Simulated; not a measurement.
Minus the highest occupied eigenvalue as an estimate of the ionisation energy, Fm80+ to Fm99+. The LB94 potential has the -1/r tail that LDA and GGA lack but no energy functional. Calculated with a radial shooting solver on a logarithmic mesh with Libxc functionals: Dirac Kohn-Sham, LB94 model potential, spin-unpolarised, spherical densities, finite nucleus; open shells fill j = l - 1/2 first; Fermi nuclear charge, rms radius 5.89 fm (estimated from 0.836 A^(1/3) + 0.57 fm).

\begin{tabular}{lrrrrrr}
species & configuration & HOMO & -e(HOMO) (eV) & <r> (bohr) & IE, NIST (eV) & kind \\ \hline
Fm80+ & [Ar] 3d2 & 3d3/2 & 11057.9 & 0.112 & 11080 & theory \\
Fm81+ & [Ar] 3d1 & 3d3/2 & 11268.2 & 0.112 & 11280 & theory \\
Fm82+ & [Ar] & 3p3/2 & 11859.4 & 0.131 & 11850 & theory \\
Fm83+ & [Ne] 3s2 3p5 & 3p3/2 & 12040.4 & 0.131 & 12020 & theory \\
Fm84+ & [Ne] 3s2 3p4 & 3p3/2 & 12222.4 & 0.130 & 12220 & theory \\
Fm85+ & [Ne] 3s2 3p3 & 3p3/2 & 12405.5 & 0.130 & 12390 & theory \\
Fm86+ & [Ne] 3s2 3p2 & 3p1/2 & 14241.9 & 0.112 & 14180 & theory \\
Fm87+ & [Ne] 3s2 3p1 & 3p1/2 & 14453.7 & 0.112 & 14400 & theory \\
Fm88+ & [Ne] 3s2 & 3s1/2 & 14910.4 & 0.120 & 14800 & theory \\
Fm89+ & [Ne] 3s1 & 3s1/2 & 15107.6 & 0.120 & 15000 & theory \\
Fm90+ & [Ne] & 2p3/2 & 30344 & 0.0499 & 30300 & theory \\
Fm91+ & [He] 2s2 2p5 & 2p3/2 & 30821 & 0.0497 & 30800 & theory \\
Fm92+ & [He] 2s2 2p4 & 2p3/2 & 31301 & 0.0494 & 31300 & theory \\
Fm93+ & [He] 2s2 2p3 & 2p3/2 & 31783 & 0.0492 & 31800 & theory \\
Fm94+ & [He] 2s2 2p2 & 2p1/2 & 38560 & 0.0382 & 38400 & theory \\
Fm95+ & [He] 2s2 2p1 & 2p1/2 & 39183 & 0.0380 & 39100 & theory \\
Fm96+ & [He] 2s2 & 2s1/2 & 40083 & 0.0478 & 40000 & theory \\
Fm97+ & [He] 2s1 & 2s1/2 & 40570 & 0.0476 & 40482 & theory \\
Fm98+ & [He] & 1s1/2 & 158750 & 0.0119 & 158171 & theory \\
Fm99+ & 1s1 & 1s1/2 & 160682 & 0.0119 & 160808 & theory \\
\end{tabular}

Reference values: NIST Atomic Spectra Database (exp. = measured, semi-emp. = semi-empirical, theory = theoretical value adopted there). Spin polarisation and multiplet splitting are left out.

Beside tabulated values, note that spin-unpolarised runs miss the spin-polarisation part of the exchange energy of open shells.

Run times: 20 timed runs behind this needed 0.01 to 0.1 s of wall time each (median 0.06 s), on one thread (processor not recorded).
